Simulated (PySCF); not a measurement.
H$_{2}$Al$_{2}$Br$_{4}$O$_{2}$, charge +1, doublet, geometry from GFN2-xTB of the parent state (such geometries of metal compounds can be far from the true shape) (a state made from the parent by changing its charge; the spin is typed, not shown lowest); DF-PBE/3-21G in PySCF.

Input for PySCF:
```python
from pyscf import gto, scf, dft

mol = gto.Mole()
mol.atom = '''
    Al    1.38701009    0.11233552   -0.00946622
    Al   -1.38701009   -0.11233552    0.00946622
    O    -0.09847626    1.21491156   -0.01160430
    H    -0.17618393    2.17359896   -0.02076126
    Br    2.46872936    0.21877286    1.95431315
    Br    2.44502965    0.17919805   -1.98784913
    O     0.09847626   -1.21491156    0.01160430
    H     0.17618393   -2.17359896    0.02076126
    Br   -2.44502965   -0.17919805    1.98784913
    Br   -2.46872936   -0.21877286   -1.95431315
'''
mol.basis = '3-21g'
mol.charge = 1
mol.spin = 1
mol.verbose = 4
mol.build()

mf = dft.ROKS(mol)
mf.xc = 'pbe'
mf = mf.density_fit(auxbasis='def2-universal-jkfit')
mf.kernel()
```

What the program printed (banner, timings and long lists left out):

```
PySCF version 2.14.0

[INPUT] verbose = 4
[INPUT] num. atoms = 10
[INPUT] num. electrons = 183
[INPUT] charge = 1
[INPUT] spin (= nelec alpha-beta = 2S) = 1
[INPUT] symmetry False subgroup None
[INPUT] Mole.unit = angstrom
[INPUT] Symbol           X                Y                Z      unit          X                Y                Z       unit  Magmom
[...]
nuclear repulsion = 2024.71094820346
number of shells = 68
number of NR pGTOs = 306
number of NR cGTOs = 136
basis = 3-21g
ecp = {}

******** <class 'pyscf.df.df_jk.DFROKS'> ********
method = DFROKS
initial guess = minao
damping factor = 0
level_shift factor = 0
DIIS = <class 'pyscf.scf.diis.CDIIS'>
diis_start_cycle = 1
diis_space = 8
diis_damp = 0
SCF conv_tol = 1e-09
SCF conv_tol_grad = None
SCF max_cycles = 50
direct_scf = False
num. doubly occ = 91  num. singly occ = 1
XC library pyscf.dft.libxc version 7.1.2
    S. Lehtola, C. Steigemann, M. J. T. Oliveira, and M. A. L. Marques,  SoftwareX 7, 1–5 (2018)
XC functionals = pbe
    J. P. Perdew, K. Burke, and M. Ernzerhof,  Phys. Rev. Lett. 77, 3865 (1996)
    J. P. Perdew, K. Burke, and M. Ernzerhof,  Phys. Rev. Lett. 78, 1396 (1997)
    J. P. Perdew, K. Burke, and M. Ernzerhof,  Phys. Rev. Lett. 77, 3865 (1996)
    J. P. Perdew, K. Burke, and M. Ernzerhof,  Phys. Rev. Lett. 78, 1396 (1997)
radial grids:
    Treutler-Ahlrichs [JCP 102, 346 (1995); DOI:10.1063/1.469408] (M4) radial grids

becke partition: Becke, JCP 88, 2547 (1988); DOI:10.1063/1.454033
pruning grids: <function nwchem_prune>
grids dens level: 3
symmetrized grids: False
atomic radii adjust function: <function treutler_atomic_radii_adjust>
small_rho_cutoff = 0
Set gradient conv threshold to 3.16228e-05
tot grids = 167840
init E= -10868.4454539342
[...]
cycle= 1 E= -10878.0068321359  delta_E= -9.56  |g|= 0.987  |ddm|= 2.34
[...]
cycle= 2 E= -10877.2413073445  delta_E= 0.766  |g|= 2.04  |ddm|= 2.15
[...]
cycle= 3 E= -10878.099284593  delta_E= -0.858  |g|= 0.576  |ddm|= 1.78
[...]
cycle= 4 E= -10878.1971749131  delta_E= -0.0979  |g|= 0.146  |ddm|= 1.27
[...]
cycle= 5 E= -10878.2055643019  delta_E= -0.00839  |g|= 0.0386  |ddm|= 1.16
[...]
cycle= 6 E= -10878.2060107054  delta_E= -0.000446  |g|= 0.0122  |ddm|= 0.0448
[...]
cycle= 7 E= -10878.2020687793  delta_E= 0.00394  |g|= 0.0352  |ddm|= 1.15
[...]
cycle= 8 E= -10878.2014919884  delta_E= 0.000577  |g|= 0.0393  |ddm|= 0.083
[...]
cycle= 9 E= -10878.2022029184  delta_E= -0.000711  |g|= 0.0298  |ddm|= 0.0772
[...]
cycle= 10 E= -10878.2022050395  delta_E= -2.12e-06  |g|= 0.0297  |ddm|= 0.00383
[...]
cycle= 11 E= -10878.201980853  delta_E= 0.000224  |g|= 0.0387  |ddm|= 0.0163
[...]
cycle= 12 E= -10878.2059546477  delta_E= -0.00397  |g|= 0.0136  |ddm|= 1.15
[...]
cycle= 13 E= -10878.2053579979  delta_E= 0.000597  |g|= 0.028  |ddm|= 0.09
[...]
cycle= 14 E= -10878.2058155101  delta_E= -0.000458  |g|= 0.0248  |ddm|= 0.0851
[...]
cycle= 15 E= -10878.2058092616  delta_E= 6.25e-06  |g|= 0.0249  |ddm|= 0.00179
[...]
cycle= 16 E= -10878.2058596673  delta_E= -5.04e-05  |g|= 0.0195  |ddm|= 0.0189
[...]
cycle= 17 E= -10878.2020668677  delta_E= 0.00379  |g|= 0.0357  |ddm|= 1.15
[...]
cycle= 18 E= -10878.2021068292  delta_E= -4e-05  |g|= 0.0341  |ddm|= 0.00355
[...]
cycle= 19 E= -10878.2020752446  delta_E= 3.16e-05  |g|= 0.0353  |ddm|= 0.00283
[...]
cycle= 20 E= -10878.2020748641  delta_E= 3.8e-07  |g|= 0.0353  |ddm|= 0.000741
[...]
cycle= 21 E= -10878.2021227708  delta_E= -4.79e-05  |g|= 0.0333  |ddm|= 0.00562
[...]
cycle= 22 E= -10878.2054590594  delta_E= -0.00334  |g|= 0.0292  |ddm|= 1.15
[...]
cycle= 23 E= -10878.2054371136  delta_E= 2.19e-05  |g|= 0.0282  |ddm|= 0.0412
[...]
cycle= 24 E= -10878.2052147412  delta_E= 0.000222  |g|= 0.0313  |ddm|= 0.139
[...]
cycle= 25 E= -10878.2057364548  delta_E= -0.000522  |g|= 0.0233  |ddm|= 0.0392
[...]
cycle= 26 E= -10878.2059250827  delta_E= -0.000189  |g|= 0.0161  |ddm|= 0.0437
[...]
cycle= 27 E= -10878.2041589795  delta_E= 0.00177  |g|= 0.0336  |ddm|= 0.561
[...]
cycle= 28 E= -10878.2003076886  delta_E= 0.00385  |g|= 0.0701  |ddm|= 0.399
[...]
cycle= 29 E= -10878.2022632422  delta_E= -0.00196  |g|= 0.0285  |ddm|= 1.13
[...]
cycle= 30 E= -10878.2022649702  delta_E= -1.73e-06  |g|= 0.028  |ddm|= 0.013
[...]
cycle= 31 E= -10878.2022594047  delta_E= 5.57e-06  |g|= 0.0281  |ddm|= 0.0141
[...]
cycle= 32 E= -10878.2056235232  delta_E= -0.00336  |g|= 0.0224  |ddm|= 1.14
[...]
cycle= 33 E= -10878.2021481708  delta_E= 0.00348  |g|= 0.031  |ddm|= 1.14
[...]
cycle= 34 E= -10878.2056548469  delta_E= -0.00351  |g|= 0.0212  |ddm|= 1.15
[...]
cycle= 35 E= -10878.1860587548  delta_E= 0.0196  |g|= 0.127  |ddm|= 0.593
[...]
cycle= 36 E= -10878.1761623266  delta_E= 0.0099  |g|= 0.152  |ddm|= 0.174
[...]
cycle= 37 E= -10878.1999292247  delta_E= -0.0238  |g|= 0.0753  |ddm|= 0.952
[...]
cycle= 38 E= -10878.2023765772  delta_E= -0.00245  |g|= 0.0293  |ddm|= 1.15
[...]
cycle= 39 E= -10878.1986039231  delta_E= 0.00377  |g|= 0.0779  |ddm|= 1.14
[...]
cycle= 40 E= -10878.2024140532  delta_E= -0.00381  |g|= 0.0316  |ddm|= 1.15
[...]
cycle= 41 E= -10878.1993324254  delta_E= 0.00308  |g|= 0.0674  |ddm|= 0.381
[...]
cycle= 42 E= -10878.1981504244  delta_E= 0.00118  |g|= 0.0747  |ddm|= 1.14
[...]
cycle= 43 E= -10878.1840083187  delta_E= 0.0141  |g|= 0.147  |ddm|= 1.06
[...]
cycle= 44 E= -10878.1944912072  delta_E= -0.0105  |g|= 0.0999  |ddm|= 0.892
[...]
cycle= 45 E= -10878.2025996666  delta_E= -0.00811  |g|= 0.044  |ddm|= 0.389
[...]
cycle= 46 E= -10878.1599574046  delta_E= 0.0426  |g|= 0.196  |ddm|= 1.12
[...]
cycle= 47 E= -10878.1770672498  delta_E= -0.0171  |g|= 0.15  |ddm|= 1.14
[...]
cycle= 48 E= -10878.1650240871  delta_E= 0.012  |g|= 0.181  |ddm|= 0.527
[...]
cycle= 49 E= -10878.186516228  delta_E= -0.0215  |g|= 0.126  |ddm|= 1.11
[...]
cycle= 50 E= -10878.1985375892  delta_E= -0.012  |g|= 0.0698  |ddm|= 1.13
SCF not converged.
SCF energy = -10878.1985375892
```

The run did not converge; its last values are not results.
